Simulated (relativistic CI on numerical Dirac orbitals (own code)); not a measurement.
## Inner-shell lines of Ar V

Calculated at this level of theory: Dirac-Coulomb-Breit CI, orbitals from a KLI potential per configuration, model QED (radiative potential, 1s self-energy scaled to tabulated hydrogen-like ionisation energies), valence Slater integrals scaled by 0.9 (own radial code, finite nucleus).

Configurations in the expansion (outside the closed core 1s2 2p6): 2s2.3s2.3p2, 2s.3s2.3p3, 2s.3s2.3p2.4p, 2s.3s.3p3.4p, 2s2.3s.3p3, 2s.3s.3p4. Levels of other configurations are missing.

The table holds the strongest lines. The upper levels have an inner-shell vacancy. Auger decay, open to those above the ionisation limit, is not computed, and radiative decays to configurations outside the model are missing too. Absolute energies can be off by a few tenths of a per cent, so close lines can change order. LS names give the leading component, which can be well under half, for lower levels too. Brackets number the levels in order of energy.

| λ (Å) | Upper | Lower | A (s⁻¹) | gA (s⁻¹) |
| --- | --- | --- | --- | --- |
| 38.5793 | 2s.3s2.3p3 1P°_1 [25] | 2s2.3s2.3p2 1S_0 [5] | 3.70e+11 | 1.11e+12 |
| 38.5605 | 2s.3s2.3p3 3S°_1 [17] | 2s2.3s2.3p2 3P_2 [3] | 6.43e+11 | 1.93e+12 |
| 38.5413 | 2s.3s2.3p3 3S°_1 [17] | 2s2.3s2.3p2 3P_1 [2] | 3.99e+11 | 1.20e+12 |
| 38.5299 | 2s.3s2.3p3 3S°_1 [17] | 2s2.3s2.3p2 3P_0 [1] | 1.38e+11 | 4.15e+11 |
| 38.4732 | 2s.3s2.3p3 1D°_2 [21] | 2s2.3s2.3p2 1D_2 [4] | 8.40e+11 | 4.20e+12 |
| 38.359 | 2s.3s2.3p3 3D°_2 [19] | 2s2.3s2.3p2 3P_2 [3] | 4.80e+10 | 2.40e+11 |
| 38.358 | 2s.3s2.3p3 3D°_3 [20] | 2s2.3s2.3p2 3P_2 [3] | 2.71e+11 | 1.89e+12 |
| 38.3406 | 2s.3s2.3p3 3D°_1 [18] | 2s2.3s2.3p2 3P_1 [2] | 1.03e+11 | 3.09e+11 |
| 38.34 | 2s.3s2.3p3 3D°_2 [19] | 2s2.3s2.3p2 3P_1 [2] | 2.20e+11 | 1.10e+12 |
| 38.3293 | 2s.3s2.3p3 3D°_1 [18] | 2s2.3s2.3p2 3P_0 [1] | 1.60e+11 | 4.79e+11 |
| 38.2201 | 2s.3s2.3p3 1P°_1 [25] | 2s2.3s2.3p2 1D_2 [4] | 5.07e+11 | 1.52e+12 |
| 38.1087 | 2s.3s2.3p3 3P°_1 [23] | 2s2.3s2.3p2 3P_2 [3] | 1.36e+11 | 4.09e+11 |
| 38.1056 | 2s.3s2.3p3 3P°_2 [24] | 2s2.3s2.3p2 3P_2 [3] | 2.22e+11 | 1.11e+12 |
| 38.0908 | 2s.3s2.3p3 3P°_0 [22] | 2s2.3s2.3p2 3P_1 [2] | 2.84e+11 | 2.84e+11 |
| 38.09 | 2s.3s2.3p3 3P°_1 [23] | 2s2.3s2.3p2 3P_1 [2] | 7.20e+10 | 2.16e+11 |
| 38.0868 | 2s.3s2.3p3 3P°_2 [24] | 2s2.3s2.3p2 3P_1 [2] | 5.41e+10 | 2.71e+11 |
| 38.0788 | 2s.3s2.3p3 3P°_1 [23] | 2s2.3s2.3p2 3P_0 [1] | 7.67e+10 | 2.30e+11 |
| 38.0401 | 2s.3s.3p4 5P_3 [26] | 2s2.3s.3p3 5S°_2 [6] | 2.64e+11 | 1.85e+12 |
| 38.0232 | 2s.3s.3p4 5P_2 [27] | 2s2.3s.3p3 5S°_2 [6] | 2.60e+11 | 1.30e+12 |
| 38.0127 | 2s.3s.3p4 5P_1 [28] | 2s2.3s.3p3 5S°_2 [6] | 2.58e+11 | 7.75e+11 |
| 33.8907 | 2s.3s2.3p2.4p 1D°_2 [62] | 2s2.3s2.3p2 1D_2 [4] | 3.34e+10 | 1.67e+11 |
| 33.8785 | 2s.3s.3p3.4p 5P_3 [87] | 2s2.3s.3p3 5S°_2 [6] | 9.06e+10 | 6.34e+11 |
| 33.8769 | 2s.3s.3p3.4p 5P_2 [88] | 2s2.3s.3p3 5S°_2 [6] | 8.99e+10 | 4.49e+11 |
| 33.8757 | 2s.3s.3p3.4p 5P_1 [89] | 2s2.3s.3p3 5S°_2 [6] | 8.95e+10 | 2.68e+11 |
| 33.809 | 2s.3s2.3p2.4p 3D°_3 [54] | 2s2.3s2.3p2 3P_2 [3] | 8.69e+10 | 6.08e+11 |
| 33.8076 | 2s.3s2.3p2.4p 3D°_2 [52] | 2s2.3s2.3p2 3P_1 [2] | 7.51e+10 | 3.75e+11 |
| 33.8069 | 2s.3s2.3p2.4p 3D°_1 [51] | 2s2.3s2.3p2 3P_0 [1] | 5.87e+10 | 1.76e+11 |
| 33.7715 | 2s.3s2.3p2.4p 1F°_3 [71] | 2s2.3s2.3p2 1D_2 [4] | 1.07e+11 | 7.52e+11 |
| 33.7603 | 2s.3s2.3p2.4p 3P°_2 [58] | 2s2.3s2.3p2 3P_2 [3] | 6.07e+10 | 3.04e+11 |
| 33.7354 | 2s.3s2.3p2.4p 3D°_3 [61] | 2s2.3s2.3p2 3P_2 [3] | 2.61e+10 | 1.83e+11 |
| 33.7248 | 2s.3s2.3p2.4p 1P°_1 [83] | 2s2.3s2.3p2 1S_0 [5] | 1.16e+11 | 3.47e+11 |
| 33.7097 | 2s.3s2.3p2.4p 1D°_2 [75] | 2s2.3s2.3p2 1D_2 [4] | 8.43e+10 | 4.22e+11 |
| 33.6582 | 2s.3s.3p3.4p 5P_2 [91] | 2s2.3s.3p3 5S°_2 [6] | 3.81e+10 | 1.90e+11 |
| 33.6545 | 2s.3s.3p3.4p 5P_3 [92] | 2s2.3s.3p3 5S°_2 [6] | 3.74e+10 | 2.62e+11 |
| 33.6328 | 2s.3s2.3p2.4p 1P°_1 [79] | 2s2.3s2.3p2 1D_2 [4] | 9.69e+10 | 2.91e+11 |

Time and hardware: the calculation behind this needed 0.21 s of wall time on one thread (processor not recorded).
